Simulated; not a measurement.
Charge is removed step by step from the 6p (averaged over the sub-levels emptied) level of Mt, starting from [Rn] 5f14 6d7 7s2. Method: Dirac Kohn-Sham, BLYP, spin-unpolarised, spherical densities, finite nucleus; open shells are shared between the two j in proportion to 2j + 1; Fermi nuclear charge, rms radius 6.02 fm (estimated from 0.836 A^(1/3) + 0.57 fm); computed with a radial shooting solver on a logarithmic mesh with Libxc functionals.

| removed (e) | E - E(0) (eV) | eigenvalue (eV) | E minus straight line (eV) |
|---|---|---|---|
| 0 | 0.000 | -54.763 | 0.000 |
| 0.25 | 14.039 | -57.569 | -1.107 |
| 0.5 | 28.795 | -60.505 | -1.495 |
| 0.75 | 44.300 | -63.554 | -1.135 |
| 1 | 60.581 | -66.704 | 0.000 |

Removing the whole electron costs 60.581 eV by Delta-SCF, against 54.763 eV from minus the eigenvalue at the starting occupation. Slater's transition state (half an electron removed) gives 60.505 eV. Integrating minus the eigenvalue over the occupation (Janak's theorem) gives 60.581 eV. The mean slope of the eigenvalue, de/dn, is 11.9 eV per electron.

Run times: 5 timed runs behind this took 0.26 to 0.27 s of wall time each (median 0.26 s), on one thread (processor not recorded).
